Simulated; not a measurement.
Results of a calculation; reference values are marked as such.
Dispersion coefficients C6 (hartree bohr^6) between ground-configuration atoms and ions, from the Casimir-Polder integral (3/pi) of alpha_A(iw) alpha_B(iw). Level of theory: non-relativistic Kohn-Sham, LDA (Slater exchange, Perdew-Wang correlation), spin-polarised, spherical densities, point nucleus; open shells are filled with parallel spins first (spin-orbit coupling, left out, can overturn this in heavy ions) (a radial shooting solver on a logarithmic mesh with Libxc functionals). Response by self-consistent Sternheimer equations with the Hartree and adiabatic LDA kernel. For heavy and open-shell atoms this level of theory can miss by tens of per cent.

C6       Cu   Ru3+    Pd+     N+
Cu    266.8
Ru3+  60.45  22.64
Pd+   120.5  39.15  70.56
N+    41.51  13.42  24.32  8.416

Static polarisabilities (bohr^3): Cu ([Ar] 3d10 4s1) 41.52, Ru3+ ([Kr] 4d5) 4.943, Pd+ ([Kr] 4d9) 11.61, N+ ([He] 2s2 2p2) 3.890. The combination rule 2 Ca Cb / ((alpha_b/alpha_a) Ca + (alpha_a/alpha_b) Cb) gives 115.2 for Pd+-Cu, against 120.5 from the integral.

Run times: 4 timed runs behind this needed 0.19 to 0.95 s of wall time each, on one thread (processor not recorded).
